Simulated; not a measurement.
Consider the substitution at a C–B bond: `OB([SiH3])CF` + `[CH2]1[NH][AlH]1` → `FC[N]1[CH2][AlH]1` + `OB[SiH3]`.

Computed with an electronic-structure code on PBE0-D4/def2-TZVP structures; ΔE is electronic, products minus reactants. CCSD(T)/CBS adds triple-zeta CCSD(T) − MP2 to the extrapolated MP2 energy (def2 sets, frozen cores). Functionals use def2-TZVPP. One conformer a species, not always the lowest.

| level | ΔE (kcal/mol) |
| --- | --- |
| PBE-D4 | 3.9 |
| r2SCAN | 4.3 |

(1) What does CCSD(T)/CBS give? (An estimate is asked.)

Largest T1 diagnostic among the species: 0.015.

Results:

(1) The calculation gave: +4.5 kcal/mol. The listed levels differ from it by -0.6, -0.2 kcal/mol.

CCSD(T)/CBS has its own doubt, a few kJ/mol and more with outer-core shells, so smaller differences from it don't rank the levels.

Wall times of runs on species here: CCSD(T)/def2-TZVPP single point (4 runs), 11 s to 2 min each. They ran on 2 to 4 threads of Arm Neoverse V1 or Arm Neoverse V2. Shared hosts; development build.
